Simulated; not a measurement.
One geometry of V(en)(acac)2 (C₁₂H₂₂N₂O₄V), several levels of theory.

```yaml
crystal:
  periodic: [false, false, false]
  atoms:
    - {symbol: V, position_ang: [0.075965, 0.001177, 0.072107]}
    - {symbol: N, position_ang: [0.270870, 0.044807, 2.269372]}
    - {symbol: C, position_ang: [1.660157, -0.318865, 2.600213]}
    - {symbol: C, position_ang: [2.612851, 0.380352, 1.628214]}
    - {symbol: N, position_ang: [2.275663, -0.010204, 0.247803]}
    - {symbol: H, position_ang: [0.024185, 0.983657, 2.613143]}
    - {symbol: H, position_ang: [-0.401790, -0.621465, 2.668926]}
    - {symbol: H, position_ang: [1.945436, -0.077117, 3.649551]}
    - {symbol: H, position_ang: [1.747469, -1.418081, 2.473671]}
    - {symbol: H, position_ang: [2.469681, 1.478686, 1.699257]}
    - {symbol: H, position_ang: [3.668260, 0.159345, 1.907928]}
    - {symbol: H, position_ang: [2.629494, -0.948469, 0.013713]}
    - {symbol: H, position_ang: [2.661180, 0.649982, -0.438842]}
    - {symbol: O, position_ang: [-1.897523, 0.069747, 0.255745]}
    - {symbol: C, position_ang: [-2.603253, 1.133387, 0.449505]}
    - {symbol: C, position_ang: [-4.092708, 0.903068, 0.584807]}
    - {symbol: C, position_ang: [-2.086894, 2.450981, 0.537732]}
    - {symbol: C, position_ang: [-0.730750, 2.823149, 0.371872]}
    - {symbol: C, position_ang: [-0.335173, 4.282801, 0.433997]}
    - {symbol: O, position_ang: [0.233533, 1.992616, 0.139990]}
    - {symbol: H, position_ang: [-4.646619, 1.817997, 0.869605]}
    - {symbol: H, position_ang: [-4.501782, 0.526469, -0.378034]}
    - {symbol: H, position_ang: [-4.283444, 0.107658, 1.335926]}
    - {symbol: H, position_ang: [-2.809826, 3.260305, 0.714949]}
    - {symbol: H, position_ang: [-1.167301, 4.939863, 0.752631]}
    - {symbol: H, position_ang: [0.015928, 4.619346, -0.566382]}
    - {symbol: H, position_ang: [0.522015, 4.417832, 1.128170]}
    - {symbol: O, position_ang: [0.170769, -1.986363, 0.256287]}
    - {symbol: C, position_ang: [0.399508, -2.827871, -0.698965]}
    - {symbol: C, position_ang: [0.479814, -4.281243, -0.284058]}
    - {symbol: C, position_ang: [0.545756, -2.473031, -2.061965]}
    - {symbol: C, position_ang: [0.438989, -1.163686, -2.595111]}
    - {symbol: C, position_ang: [0.555362, -0.952420, -4.088944]}
    - {symbol: O, position_ang: [0.240459, -0.092762, -1.902077]}
    - {symbol: H, position_ang: [0.794899, -4.947044, -1.110587]}
    - {symbol: H, position_ang: [1.184984, -4.397727, 0.566841]}
    - {symbol: H, position_ang: [-0.513285, -4.622020, 0.083342]}
    - {symbol: H, position_ang: [0.722659, -3.290470, -2.775741]}
    - {symbol: H, position_ang: [0.836789, -1.872975, -4.634409]}
    - {symbol: H, position_ang: [1.300999, -0.157260, -4.299578]}
    - {symbol: H, position_ang: [-0.413325, -0.584173, -4.490595]}
basis:
  gaussian: {orbitals: def2-TZVP, fitting: {mean_field: def2-universal-jkfit}, initial_orbitals: start.molden}
magnetization: {spin_polarized: true, initial_magnetization: 3}
hamiltonian: {xc: r2scan, dispersion: d4}
scf: {omitted_lower_state_checks: [starts]}
output: {orbitals: {seedname: orbitals}}
```

The file start.molden holds the orbitals of an earlier run on this structure, at another level or in another basis.

```sh
$ dft run in.yaml --threads 2 --pin off --events-out ev --progress --plain --max-ram 32768MiB --backend cuda --devices 0, --max-vram 18GiB
```

It prints (some lines left out):

```
Functional definition: r2SCAN
2022 factors; integrals over basis functions are off by at most 8.7e-1 eV
mean field evaluation 1: about -49659.6865 eV, gradient 7.0e0 eV
mean field evaluation 2: about -49659.9053 eV, gradient 3.3e-1 eV
mean field evaluation 4: about -49659.9287 eV, gradient 4.0e-2 eV
mean field evaluation 8: about -49659.9287 eV, gradient 2.3e-5 eV
mean field -49659.92870022 eV, -1824.9687190244 hartree, gradient 2.3e-5 eV, S^2 3.768859; 0 other end points of the search recorded, 0 dependent functions left out
reference -49659.92872997 eV, -1824.9687201178 hartree; 83, 80 occupied and 652, 655 virtual orbitals, 2022 factors
Total energy: -49660.34139377 eV, -1824.9838852326 hartree
Checks for a lower state left out: starts
```

Run time 18 s (2 threads of AMD EPYC 7R13 on a shared host and a share (18 GiB) of an NVIDIA H100 80GB HBM3), peak host memory 1.4 GiB.

First input, but with `hamiltonian: {xc: {name: wB97X-V}}` (abridged; 24 s):

```
Functional definition: wB97X-V
mean field -49662.44422519 eV, -1825.0611628620 hartree, gradient 2.0e-5 eV, S^2 3.759335
Total energy: -49662.44422109 eV, -1825.0611627114 hartree
Checks for a lower state left out: starts
```

First input, but with `gaussian: {orbitals: 6-31G}`, `hamiltonian: {xc: hf}` (abridged; 13 s):

```
Functional definition: HF
mean field evaluation 16: about -49476.8731 eV, gradient 2.8e-3 eV
mean field -49476.87312042 eV, -1818.2415505463 hartree, gradient 1.6e-5 eV, S^2 3.757877
Total energy: -49476.87312042 eV, -1818.2415505463 hartree
Checks for a lower state left out: starts
```

As the first input, with `hamiltonian: {xc: {name: B2PLYP}}` and without the key `output` (abridged; 23 s):

```
Functional definition: B2PLYP
mean field -49615.15902210 eV, -1823.3234636995 hartree, gradient 2.7e-6 eV, S^2 3.759590
23 core orbitals not correlated: weight in the atoms' cores, before any rotation towards them, 1.000 or more for the frozen orbitals, at most 0.000 for the correlated occupied ones
second order -121.81182476 eV of doubles, -0.00000000 eV of singles
Total energy: -49648.04855788 eV, -1824.5321318462 hartree
Checks for a lower state left out: starts
```

The first input with `hamiltonian: {xc: pbe0, dispersion: d4}` (abridged; 19 s):

```
Functional definition: PBE0
mean field -49639.81607732 eV, -1824.2295937658 hartree, gradient 2.6e-5 eV, S^2 3.764267
Total energy: -49640.98203910 eV, -1824.2724420706 hartree
Checks for a lower state left out: starts
```

Geometry: PBE-D4/def2-SVP.

The 6-31G sets use Cartesian d functions. Correlated methods freeze 23 core orbitals; core or outer-core shells of V are correlated, in sets that lack core-valence functions. Single mean-field runs in def2-TZVP are fitted with def2-universal-jkfit.
